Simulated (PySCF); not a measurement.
Isomers of C8H13OP.

All values: PBE0/pcSseg-1 (PySCF) at GFN2-xTB geometries, gas phase, one conformer each.

(1) Rank by HOMO energy, lowest first.
A. `[CH2:1]=[CH:2][P@@:3]([CH3:4])(=[O:5])[C:6]1=[CH:7][CH2:8][CH2:9][CH2:10]1` with C1–C2–P3–C4 -128°, C2–P3–C6–C7 -127°, C6–C7–C8–C9 12°, C7–C8–C9–C10 -20°, C8–C9–C10–C6 21°, P3–C6–C10–C9 168°
B. `[CH:1]#[C:2][P@:3](=[O:4])([CH:5]=[CH2:6])[CH2:7][CH:8]([CH3:9])[CH3:10]` with C2–P3–C5–C6 127°, C2–P3–C7–C8 -90°, P3–C7–C8–C9 -172°
C. `[CH3:1][C:2]1=[C:3]([CH3:4])[P:5]1(=[O:6])[CH:7]1[CH2:8][CH2:9][CH2:10]1` with C3–P5–C7–C8 84°, C2–C3–P5–O6 -107°, P5–C7–C8–C9 -106°, C7–C8–C9–C10 -11°, C8–C9–C10–C7 11°
D. `[CH3:1][CH:2]([CH3:3])[P:4]([CH3:5])[c:6]1[cH:7][cH:8][o:9][cH:10]1` with C1–C2–P4–C5 -167°, C2–P4–C6–C7 127°
E. `Cc1oc(C(C)(C)C)cp1`
F. `[CH:1]#[C:2][P@:3]1(=[O:4])[CH2:5][CH2:6][C@@H:7]([CH3:8])[CH2:9][CH2:10]1` with C2–P3–C5–C6 -166°, P3–C5–C6–C7 63°, C5–C6–C7–C8 172°, C6–C7–C9–C10 66°

(2) Rank by LUMO energy, highest first.
A. `[CH:1]#[C:2][P@:3](=[O:4])([CH:5]=[CH2:6])[CH2:7][CH:8]([CH3:9])[CH3:10]` with C2–P3–C5–C6 127°, C2–P3–C7–C8 -90°, P3–C7–C8–C9 -172°
B. `[CH2:1]=[CH:2][P:3]1[CH2:4][CH2:5][C:6]([O:7][CH3:8])=[C:9]1[CH3:10]` with C1–C2–P3–C4 159°, C5–C6–O7–C8 -8°, C2–P3–C4–C5 79°, P3–C4–C5–C6 19°, C4–C5–C6–O7 169°, C2–P3–C9–C6 -88°
C. `[CH:1]#[C:2][CH2:3][P@:4]([CH3:5])(=[O:6])[CH:7]1[CH2:8][CH2:9][CH2:10]1` with C2–C3–P4–C5 -57°, C3–P4–C7–C8 173°, P4–C7–C8–C9 -126°, C7–C8–C9–C10 11°, C8–C9–C10–C7 -11°, P4–C7–C10–C9 127°
D. `[CH2:1]=[CH:2][CH2:3][P@:4](=[O:5])([CH:6]=[CH2:7])[CH:8]1[CH2:9][CH2:10]1` with C1–C2–C3–P4 117°, C2–C3–P4–O5 59°, C3–P4–C6–C7 123°, C3–P4–C8–C9 -91°
E. `[CH2:1]=[CH:2][P@@:3]([CH3:4])(=[O:5])[C:6]1=[CH:7][CH2:8][CH2:9][CH2:10]1` with C1–C2–P3–C4 -128°, C2–P3–C6–C7 -127°, C6–C7–C8–C9 12°, C7–C8–C9–C10 -20°, C8–C9–C10–C6 21°, P3–C6–C10–C9 168°

(3) Rank by the highest IAO charge on any atom, highest value first.
A. `[CH:1]#[C:2][P@:3]1(=[O:4])[CH2:5][CH2:6][C@@H:7]([CH3:8])[CH2:9][CH2:10]1` with C2–P3–C5–C6 -166°, P3–C5–C6–C7 63°, C5–C6–C7–C8 172°, C6–C7–C9–C10 66°
B. `[CH3:1][C:2]1=[C:3]([CH3:4])[P:5]1(=[O:6])[CH:7]1[CH2:8][CH2:9][CH2:10]1` with C3–P5–C7–C8 84°, C2–C3–P5–O6 -107°, P5–C7–C8–C9 -106°, C7–C8–C9–C10 -11°, C8–C9–C10–C7 11°
C. `[CH:1]#[C:2][CH2:3][P@:4]([CH3:5])(=[O:6])[CH:7]1[CH2:8][CH2:9][CH2:10]1` with C2–C3–P4–C5 -57°, C3–P4–C7–C8 173°, P4–C7–C8–C9 -126°, C7–C8–C9–C10 11°, C8–C9–C10–C7 -11°, P4–C7–C10–C9 127°
D. `[CH2:1]=[CH:2][CH2:3][P:4]1[CH2:5][CH2:6][C:7](=[O:8])[CH2:9][CH2:10]1` with C1–C2–C3–P4 113°, C2–C3–P4–C5 -77°, C3–P4–C5–C6 -159°, P4–C5–C6–C7 64°, C5–C6–C7–O8 118°, C6–C7–C9–C10 61°
E. `p1cc(oc1C)C(C)(C)C`
F. `[CH2:1]=[CH:2][P:3]1[CH2:4][CH2:5][C:6]([O:7][CH3:8])=[C:9]1[CH3:10]` with C1–C2–P3–C4 159°, C5–C6–O7–C8 -8°, C2–P3–C4–C5 79°, P3–C4–C5–C6 19°, C4–C5–C6–O7 169°, C2–P3–C9–C6 -88°

Results:

(1) B (-7.81 eV), F (-7.53 eV), A (-7.28 eV), C (-6.83 eV), D (-6.66 eV), E (-6.25 eV).

(2) C (0.69 eV), B (-0.10 eV), D (-0.47 eV), E (-0.64 eV), A (-0.78 eV).

(3) A (+1.545 e), C (+1.528 e), B (+1.430 e), F (+0.496 e), D (+0.472 e), E (+0.254 e).

All values together:

| SMILES | μ (D) | HOMO (eV) | LUMO (eV) | lowest IAO charge (e) | highest IAO charge (e) | lowest Hirshfeld charge (e) | highest Hirshfeld charge (e) |
| --- | --- | --- | --- | --- | --- | --- | --- |
| Cc1oc(C(C)(C)C)cp1 | 1.70 | -6.25 | -0.51 | -0.445 (C) | +0.254 (P) | -0.152 (C) | +0.075 (C) |
| C#C[P@]1(=O)CC[C@@H](C)CC1 | 4.08 | -7.53 | -0.10 | -0.911 (O) | +1.545 (P) | -0.394 (O) | +0.443 (P) |
| C/C=C\P1CCC(=O)CC1 | 2.87 | -6.68 | -0.45 | -0.430 (C) | +0.475 (P) | -0.239 (O) | +0.169 (C) |
| C=C[P@@](C)(=O)C1=CCCC1 | 3.88 | -7.28 | -0.64 | -0.934 (O) | +1.542 (P) | -0.399 (O) | +0.425 (P) |
| C=CC[P@](=O)(C=C)C1CC1 | 3.42 | -7.20 | -0.47 | -0.931 (O) | +1.528 (P) | -0.382 (O) | +0.435 (P) |
| CC1=C(C)P1(=O)C1CCC1 | 4.52 | -6.83 | -0.05 | -0.903 (O) | +1.430 (P) | -0.406 (O) | +0.370 (P) |
| C#CC[P@](C)(=O)C1CCC1 | 3.39 | -7.38 | 0.69 | -0.929 (O) | +1.528 (P) | -0.403 (O) | +0.441 (P) |
| C#C[P@](=O)(C=C)CC(C)C | 3.54 | -7.81 | -0.78 | -0.906 (O) | +1.544 (P) | -0.376 (O) | +0.445 (P) |
| C=CP1CCC(OC)=C1C | 2.93 | -5.82 | -0.10 | -0.436 (C) | +0.496 (P) | -0.130 (C) | +0.139 (P) |
| CC(C)P(C)c1ccoc1 | 0.82 | -6.66 | -0.10 | -0.604 (C) | +0.488 (P) | -0.168 (C) | +0.157 (P) |
| C=C[P@]1(=O)CC=C(CC)C1 | 4.01 | -7.22 | -0.57 | -0.914 (O) | +1.524 (P) | -0.402 (O) | +0.434 (P) |
| C=CCP1CCC(=O)CC1 | 2.32 | -6.96 | -0.49 | -0.435 (C) | +0.472 (P) | -0.239 (O) | +0.169 (C) |

Conformers: `[CH:1]#[C:2][P@:3]1(=[O:4])[CH2:5][CH2:6][C@@H:7]([CH3:8])[CH2:9][CH2:10]1` with C2–P3–C5–C6 -166°, P3–C5–C6–C7 63°, C5–C6–C7–C8 172°, C6–C7–C9–C10 66°; `[CH3:1]/[CH:2]=[CH:3]\[P:4]1[CH2:5][CH2:6][C:7](=[O:8])[CH2:9][CH2:10]1` with C2–C3–P4–C5 -85°, C3–P4–C5–C6 -160°, P4–C5–C6–C7 65°, C5–C6–C7–O8 117°, C6–C7–C9–C10 62°; `[CH2:1]=[CH:2][P@@:3]([CH3:4])(=[O:5])[C:6]1=[CH:7][CH2:8][CH2:9][CH2:10]1` with C1–C2–P3–C4 -128°, C2–P3–C6–C7 -127°, C6–C7–C8–C9 12°, C7–C8–C9–C10 -20°, C8–C9–C10–C6 21°, P3–C6–C10–C9 168°; `[CH2:1]=[CH:2][CH2:3][P@:4](=[O:5])([CH:6]=[CH2:7])[CH:8]1[CH2:9][CH2:10]1` with C1–C2–C3–P4 117°, C2–C3–P4–O5 59°, C3–P4–C6–C7 123°, C3–P4–C8–C9 -91°; `[CH3:1][C:2]1=[C:3]([CH3:4])[P:5]1(=[O:6])[CH:7]1[CH2:8][CH2:9][CH2:10]1` with C3–P5–C7–C8 84°, C2–C3–P5–O6 -107°, P5–C7–C8–C9 -106°, C7–C8–C9–C10 -11°, C8–C9–C10–C7 11°; `[CH:1]#[C:2][CH2:3][P@:4]([CH3:5])(=[O:6])[CH:7]1[CH2:8][CH2:9][CH2:10]1` with C2–C3–P4–C5 -57°, C3–P4–C7–C8 173°, P4–C7–C8–C9 -126°, C7–C8–C9–C10 11°, C8–C9–C10–C7 -11°, P4–C7–C10–C9 127°; `[CH:1]#[C:2][P@:3](=[O:4])([CH:5]=[CH2:6])[CH2:7][CH:8]([CH3:9])[CH3:10]` with C2–P3–C5–C6 127°, C2–P3–C7–C8 -90°, P3–C7–C8–C9 -172°; `[CH2:1]=[CH:2][P:3]1[CH2:4][CH2:5][C:6]([O:7][CH3:8])=[C:9]1[CH3:10]` with C1–C2–P3–C4 159°, C5–C6–O7–C8 -8°, C2–P3–C4–C5 79°, P3–C4–C5–C6 19°, C4–C5–C6–O7 169°, C2–P3–C9–C6 -88°; `[CH3:1][CH:2]([CH3:3])[P:4]([CH3:5])[c:6]1[cH:7][cH:8][o:9][cH:10]1` with C1–C2–P4–C5 -167°, C2–P4–C6–C7 127°; `[CH2:1]=[CH:2][P@:3]1(=[O:4])[CH2:5][CH:6]=[C:7]([CH2:8][CH3:9])[CH2:10]1` with C1–C2–P3–O4 -1°, C6–C7–C8–C9 115°, C2–P3–C5–C6 -83°, P3–C5–C6–C7 -17°, C6–C7–C10–P3 18°, C2–P3–C10–C7 83°; `[CH2:1]=[CH:2][CH2:3][P:4]1[CH2:5][CH2:6][C:7](=[O:8])[CH2:9][CH2:10]1` with C1–C2–C3–P4 113°, C2–C3–P4–C5 -77°, C3–P4–C5–C6 -159°, P4–C5–C6–C7 64°, C5–C6–C7–O8 118°, C6–C7–C9–C10 61°.

Time and hardware: 12 timed runs behind this (PBE0/pcSseg-1 NMR shielding; inputs of 23 atoms) took 47 s to 2.4 min of wall time each (median 70 s), on one thread of various Arm Neoverse and Intel Xeon processors (where recorded). Some hosts were shared with other jobs.
